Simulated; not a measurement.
A set of 12 reactions (group exchange), with CCSD(T)/CBS values in kJ/mol:

```json
{"reaction": "`BOC(C)F` + `CBCC` → `BCCBC` + `CC(O)F`", "ΔE": "138.9"}
{"reaction": "`CC(=O)[SeH]` + `CC([SiH3])=S` → `C[SiH2]C(C)=S` + `O=C[SeH]`", "ΔE": "-16.7"}
{"reaction": "`[BH2][Al]([SiH3])[O][SiH3]` + CH₄ → `[CH3][Al]([SiH3])[O][SiH3]` + BH₃", "ΔE": "-23.6"}
{"reaction": "`CCO[SiH2]Cl` + `C=C=C=N` → `CC=C=C=N` + `CO[SiH2]Cl`", "ΔE": "-1.9"}
{"reaction": "`[SiH3][SiH2][GeH2][SiH2][GeH3]` + `[SiH3][GeH2][SiH3]` → `[SiH3][GeH2][SiH2][GeH2][SiH2][GeH3]` + `[SiH3][SiH3]`", "ΔE": "-3.8"}
{"reaction": "`[F][Ga]([F])[SeH]` + `[SiH3]P` → `P[SiH2][SeH]` + `[F][GaH][F]`", "ΔE": "30.8"}
{"reaction": "`CB(Cl)[SeH]` + `CBr` → `CB(Cl)CBr` + H₂Se", "ΔE": "62.7"}
{"reaction": "`[OH][In]([OH])[O][SiH3]` + `COC(C)(F)Cl` → `[OH][In]([Cl])[O][SiH3]` + `COC(C)(O)F`", "ΔE": "-114.8"}
{"reaction": "`Cl[SiH2][SeH]` + `C[SiH2]C` → `C[SiH2]C[SiH2]Cl` + H₂Se", "ΔE": "46.8"}
{"reaction": "`B[N](C)[ZnH]` + `C#CC` → `C#[C][ZnH]` + `BN(C)C`", "ΔE": "14.4"}
{"reaction": "`N[SiH2][AlH][TeH]` + `[CH3][GeH3]` → `[CH3][GeH2][TeH]` + `N[SiH2][AlH2]`", "ΔE": "59.4"}
{"reaction": "`C=[C](C)[GeH2][F]` + `C=N[SiH2]Cl` → `[F][GeH2][SiH2]Cl` + `C=NC(=C)C`", "ΔE": "67.9"}
```

Gas-phase electronic energies from the program, PBE0-D4/def2-TZVP geometries. CCSD(T)/CBS adds triple-zeta CCSD(T) − MP2 to the extrapolated MP2 energy (def2 sets, frozen cores). This one scheme is used for every species. Functionals use def2-TZVPP. B3LYP here is the variant with VWN-RPA as its local correlation; programs differ in this. def2 core potentials past Kr. For Br, Ga, Ge, In, Se, Te outer-core shells are correlated without core-valence functions, which leaves a few kJ/mol of doubt a bond. Scalar relativity is left out up to krypton. One conformer a species, not always the lowest.

Q: Give the mean, mean absolute and largest difference (level minus CCSD(T)/CBS, kJ/mol) for: PBE-D4, r2SCAN-D4, PBE0-D4, ωB97M-V, B2PLYP, r2SCAN, B3LYP, MP2/def2-TZVPP, CCSD/def2-TZVPP, HF/def2-QZVPP, SCS-MP2/def2-QZVPP, HF/CBS(def2), MP2/CBS(def2), CCSD/CBS(def2). (An estimate is asked.)

A: Computed: 
| level | mean | mean absolute | largest |
| --- | --- | --- | --- |
| PBE-D4 | -1.1 | 5.1 | -24.9 |
| r2SCAN-D4 | -0.7 | 3.3 | -12.7 |
| PBE0-D4 | -2.1 | 4.0 | -18.2 |
| ωB97M-V | -2.5 | 2.8 | -8.0 |
| B2PLYP | 0.6 | 2.5 | 6.3 |
| r2SCAN | -0.3 | 3.7 | -12.9 |
| B3LYP | 0.7 | 4.4 | -11.8 |
| MP2/def2-TZVPP | -0.1 | 2.3 | -7.3 |
| CCSD/def2-TZVPP | -0.7 | 3.0 | -10.7 |
| HF/def2-QZVPP | -0.5 | 8.1 | -37.3 |
| SCS-MP2/def2-QZVPP | 0.6 | 2.3 | 6.4 |
| HF/CBS(def2) | -0.5 | 8.1 | -37.2 |
| MP2/CBS(def2) | 0.4 | 3.5 | -8.0 |
| CCSD/CBS(def2) | -0.2 | 1.2 | -5.5 |

The largest T1 diagnostic in the set is 0.016, for `[OH][In]([OH])[O][SiH3]` (customary mark 0.02).

CCSD(T)/CBS is a level of theory with its own doubt, and the functionals carry their triple-zeta basis error, so these figures describe this set and don't rank the functionals.

Wall-clock times of runs on species here (3 to 20 atoms): PBE-D4/def2-TZVPP single point (47 runs), 0.3 to 11 s each on 2 to 6 threads, plus one NVIDIA H100 GPU for 4 of the runs; r2SCAN-D4/def2-TZVPP single point (47 runs), 0.6 to 15 s each on 2 to 6 threads, plus one NVIDIA H100 GPU for 4 of the runs; CCSD(T)/def2-QZVPP single point (6 runs), 4.6 to 33 s each on 2 to 4 threads, plus one NVIDIA H100 GPU for 2 of the runs; wB97M-V/def2-TZVPP single point (47 runs), 0.9 to 34 s each on 2 to 6 threads, plus one NVIDIA H100 GPU for 4 of the runs; PBE0-D4/def2-TZVP relaxation (47 runs), 0.85 s to 3.7 min each on 2 to 6 threads, plus one NVIDIA H100 GPU for 4 of the runs; PBE0-D4/def2-TZVP vibrational analysis (36 runs), 1.7 s to 8.4 min each on 2 to 4 threads. They ran on various AMD EPYC, Arm Neoverse and Intel Xeon processors (where recorded). Some hosts and some GPUs were shared with other jobs. The program was a development build.
